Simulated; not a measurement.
Species: the cerium ion Ce2+. Configuration: [Xe] 4f2.

Calculated with a radial shooting solver on a logarithmic mesh with Libxc functionals: scalar-relativistic Kohn-Sham, LDA (Slater exchange, Perdew-Zunger correlation), spin-polarised, spherical densities, finite nucleus; open shells are filled with parallel spins first (spin-orbit coupling, left out, can overturn this in heavy ions); Fermi nuclear charge, rms radius 4.8771 fm.

Energy parts (eV):
| part | energy |
|---|---|
| total | -240899.68 |
| kinetic | 255241.61 |
| electron-nucleus | -583326.61 |
| Hartree | 92699.95 |
| exchange-correlation | -5514.63 |

Orbitals (lengths in bohr, moments of r in powers of bohr; <r^-3> diverges for s and p1/2):
| orbital | occ. | eigenvalue (eV) | <r^2> | <r^-3> | <r> |
|---|---|---|---|---|---|
| 1s up | 1 | -40231.72 | 0.0008221 | - | 0.02459 |
| 1s down | 1 | -40231.72 | 0.0008221 | - | 0.02459 |
| 2s up | 1 | -6447.823 | 0.01308 | - | 0.1053 |
| 2s down | 1 | -6447.814 | 0.01308 | - | 0.1053 |
| 2p up | 3 | -5778.810 | 0.01042 | 7965 | 0.09239 |
| 2p down | 3 | -5778.804 | 0.01042 | 7965 | 0.09239 |
| 3s up | 1 | -1391.765 | 0.08895 | - | 0.2790 |
| 3s down | 1 | -1391.316 | 0.08892 | - | 0.2790 |
| 3p up | 3 | -1178.900 | 0.08891 | 1593 | 0.2770 |
| 3p down | 3 | -1178.454 | 0.08887 | 1594 | 0.2769 |
| 3d up | 5 | -875.5745 | 0.07589 | 218.6 | 0.2537 |
| 3d down | 5 | -875.2221 | 0.07583 | 218.8 | 0.2536 |
| 4s up | 1 | -286.2368 | 0.4610 | - | 0.6391 |
| 4s down | 1 | -284.9879 | 0.4608 | - | 0.6389 |
| 4p up | 3 | -216.8665 | 0.5220 | 343.1 | 0.6774 |
| 4p down | 3 | -215.6047 | 0.5218 | 343.2 | 0.6772 |
| 4d up | 5 | -117.0466 | 0.6533 | 38.32 | 0.7500 |
| 4d down | 5 | -115.7757 | 0.6534 | 38.33 | 0.7500 |
| 4f up | 2 | -13.6600 | 1.960 | 3.786 | 1.203 |
| 4f down | 0 | -12.5772 | 2.100 | 3.694 | 1.237 |
| 5s up | 1 | -50.6006 | 2.657 | - | 1.537 |
| 5s down | 1 | -49.7343 | 2.682 | - | 1.545 |
| 5p up | 3 | -33.6748 | 3.614 | 48.31 | 1.787 |
| 5p down | 3 | -32.9822 | 3.665 | 47.29 | 1.799 |
| 5d up | 0 | -13.6779 | 8.058 | 2.769 | 2.643 |
| 5d down | 0 | -13.3201 | 8.289 | 2.649 | 2.680 |
| 6s up | 0 | -13.0591 | 15.37 | - | 3.711 |
| 6s down | 0 | -12.8612 | 15.63 | - | 3.741 |

The highest occupied level is 4f up at -13.660 eV. The configuration is held as typed, so some empty levels lie below it. Spin moment in Bohr magnetons: 2. The electron density at the nucleus is 3.96e+05 e/bohr^3 (large components only). The density falls to 0.001 e/bohr^3 at r = 3.67 bohr. For comparison, the ionisation energy in NIST's Atomic Spectra Database is 20.197 eV (semi-empirical). In exact Kohn-Sham theory the highest level is minus the ionisation energy, but local and semilocal functionals leave it too shallow, through self-interaction and a potential that decays too fast; potentials with the right tail come closer. The spin density at the nucleus is -0.277 e/bohr^3 (1s 0.004, 2s -0.139, 3s -2.043, 4s -0.461, 5s 2.362).

The run behind this took 0.24 s of wall time on one thread (processor not recorded).
